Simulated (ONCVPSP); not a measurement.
## neptunium (Np): one change to an ONCV potential, before and after

ONCVPSP 4.0.1 input, shortened (lines: element, Z, core and valence counts, functional; n l f; lmax; l rc ep ncon nbas qcut; lloc lpopt rc5 dvloc0; l nproj debl; icmod fcfact rcfact), PBE, fully relativistic:

```
  Np 93.00   13    5        4      upf
    1    0    2.00
    2    0    2.00
    2    1    6.00
    3    0    2.00
    3    1    6.00
    3    2   10.00
    4    0    2.00
    4    1    6.00
    4    2   10.00
    4    3   14.00
    5    0    2.00
    5    1    6.00
    5    2   10.00
    5    3    4.00
    6    0    2.00
    6    1    6.00
    6    2    1.50
    7    0    1.50
    3
    0    2.65    0.00    4    7    5.60
    1    2.00    0.00    3    6    3.90
    2    4.00    0.00    4    8    3.80
    3    1.90    0.00    4    9    7.30
    4    5    1.70    2.00
    0    2    1.90
    1    2    2.40
    2    2    0.40
    3    2    1.90
    3    2.00    1.45
```

Open shells are filled in proportion to 2j + 1.

Change: s: qcut 7.5; p: qcut 5.2; d: qcut 5.1; f: qcut 9.8.

Cutoffs: the cutoffs (Ha) at which the residual kinetic energy of the hardest occupied pseudo-wave falls to 1 and 0.1 mHa per electron; they do not see the model core or the augmentation charge, which bear on the density cutoff. Errors are all-electron minus pseudo energies relative to the spin-unpolarised reference configuration.

**Question.** Predict the effect on cutoff, ghosts and configuration errors.

**Answer.** The potential gets neither clearly harder nor softer (27 Ha and 87 Ha → 35 Ha and 40 Ha); the bound ghost in d disappears; of the 4 tests that both files solve, the error grows in 1 and shrinks in 3 by more than 15 % and 0.3 meV (median size 0.9 → 0.7 meV).

```tsv
quantity	base	changed
cutoff, loose	27 Ha	35 Ha
cutoff, tight	87 Ha	40 Ha
loose cutoff by channel	s 8.7 Ha, p 17 Ha, d 4.6 Ha, f 27 Ha	s 13 Ha, p 11 Ha, d 5.1 Ha, f 35 Ha
bound ghosts	d5/2	none
GHOST(+) flags under 300 eV	s at 78.5 eV	s at 90.3 eV, p3/2 at 175.6 eV
error for 5f4 6s2 6p6 6d1 7s2, meV [ΔE -1.03 eV]	-0.9	-1.3
error for 5f4 6s2 6p6 6d1 7s1, meV [ΔE 5.79 eV]	+0.8	0.0
error for 5f4 6s2 6p6 6d1 7s0, meV [ΔE 18.05 eV]	-0.4	+0.1
error for 5f4 6s2 6p6 6d2 7s0, meV [ΔE 7.44 eV]	-6.3	-4.8
s: phases at 2.69 bohr within 0.05 rad from the reference energy up to (Ha; the scan ends near 5)	2.4	2.9
p3/2: phases at 2.03 bohr within 0.05 rad from the reference energy up to (Ha; the scan ends near 5)	3.2	3.3
p1/2: phases at 2.03 bohr within 0.05 rad from the reference energy up to (Ha; the scan ends near 5)	to the end of the scan	to the end of the scan
d5/2: phases at 4.07 bohr within 0.05 rad from the reference energy up to (Ha; the scan ends near 5)	2.1	2.1
d3/2: phases at 4.07 bohr within 0.05 rad from the reference energy up to (Ha; the scan ends near 5)	2.0	2.1
f7/2: phases at 1.93 bohr within 0.05 rad from the reference energy up to (Ha; the scan ends near 5)	to the end of the scan	to the end of the scan
f5/2: phases at 1.93 bohr within 0.05 rad from the reference energy up to (Ha; the scan ends near 5)	to the end of the scan	to the end of the scan
rms error of d²Exc/dni dnj with the model core, mHa	3.91	3.99
```

 A true bound ghost makes a file unfit for plane-wave use even where its test errors are small: the radial tests pick states by their node count and pass the ghost by.

The phases are scanned on a grid, which can step over a narrow ghost, so a range of agreement may be shorter than given.

Of two timed runs behind this, the shorter needed 9.6 s of wall time and the longer 10 s, on one thread (processor not recorded).
